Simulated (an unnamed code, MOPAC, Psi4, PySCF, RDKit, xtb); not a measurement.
Two geometries of SMILES F[Si](F)(F)[SiH2]CC(F)(F)F (C₂H₄F₆Si₂), relaxed at B3LYP-D3(BJ)/def2-SVP with one dihedral held; other torsions can differ between them too.

Structure A

```
14

F     -3.1841     1.1767     0.5691
C     -2.3377     0.4518    -0.1791
F     -2.4281     0.9062    -1.4416
F     -2.7886    -0.8191    -0.1780
C     -0.9218     0.5324     0.3361
Si     0.3219    -0.5964    -0.5604
Si     2.4119     0.2026     0.0720
F      2.5020     1.7802    -0.2586
F      3.6446    -0.5191    -0.6699
F      2.6496     0.0458     1.6595
H     -0.9256     0.2742     1.4064
H     -0.5894     1.5787     0.2515
H      0.1943    -0.4701    -2.0360
H      0.1721    -2.0137    -0.1394
```

Structure B

```
14

F     -2.7785     1.2271     1.0793
C     -2.1418     0.5534     0.1087
F     -2.1475     1.3311    -0.9896
F     -2.8824    -0.5390    -0.1710
C     -0.7376     0.1764     0.5081
Si     0.1652    -0.9076    -0.7835
Si     2.3058    -0.0057    -0.9995
F      2.5518     0.6743    -2.4380
F      3.4860    -1.0775    -0.7731
F      2.5052     1.1553     0.1062
H     -0.7849    -0.3665     1.4641
H     -0.1735     1.1037     0.6881
H     -0.5079    -0.8521    -2.1065
H      0.2606    -2.3142    -0.3115
```

**Question.** Which is lower in energy at the level CCSD(T) on RHF/cc-pVDZ, frozen core // B3LYP-D3(BJ)/def2-SVP in the unnamed code, and by how much?

**Answer.** A is lower, by 1.21 kcal/mol (dihedral C2–C5–Si6–Si7: 165° in A, 135° in B).

E(B) − E(A) in kcal/mol at the other levels, on the same two geometries: MMFF94 // B3LYP-D3(BJ)/def2-SVP (RDKit) 1.84; B3LYP/def2-TZVP // B3LYP-D3(BJ)/def2-SVP (Psi4) 1.38; B3LYP-D3(BJ)/def2-TZVP // B3LYP-D3(BJ)/def2-SVP (Psi4) 1.36; PBE/def2-TZVP // B3LYP-D3(BJ)/def2-SVP (Psi4) 1.33; PBE-D3(BJ)/def2-TZVP // B3LYP-D3(BJ)/def2-SVP (Psi4) 1.31; wB97M-V/def2-TZVP // B3LYP-D3(BJ)/def2-SVP (Psi4) 1.26; RHF/cc-pVDZ // B3LYP-D3(BJ)/def2-SVP (unnamed code) 1.28; MP2 on RHF/cc-pVDZ, frozen core // B3LYP-D3(BJ)/def2-SVP (unnamed code) 1.31; CCSD on RHF/cc-pVDZ, frozen core // B3LYP-D3(BJ)/def2-SVP (unnamed code) 1.22; RHF/cc-pVTZ // B3LYP-D3(BJ)/def2-SVP (unnamed code) 1.46; MP2 on RHF/cc-pVTZ, frozen core // B3LYP-D3(BJ)/def2-SVP (unnamed code) 1.48; UFF // B3LYP-D3(BJ)/def2-SVP (RDKit) 2.68; PM3, restricted, heats of formation // B3LYP-D3(BJ)/def2-SVP (MOPAC) -0.06; PM7, restricted, heats of formation // B3LYP-D3(BJ)/def2-SVP (MOPAC) 1.53; GFN1-xTB // B3LYP-D3(BJ)/def2-SVP (xtb) 0.90; restricted B3LYP/6-31G*, spherical d, density fitting // B3LYP-D3(BJ)/def2-SVP (PySCF) 1.09; restricted MP2 (frozen core)/3-21G // B3LYP-D3(BJ)/def2-SVP (PySCF) 0.38; restricted B3LYP/6-311+G**, spherical d, density fitting // B3LYP-D3(BJ)/def2-SVP (PySCF) 1.28; restricted M06-2X/6-31G*, spherical d, density fitting // B3LYP-D3(BJ)/def2-SVP (PySCF) 0.84.

MMFF94 has few fitted parameters for silicon.
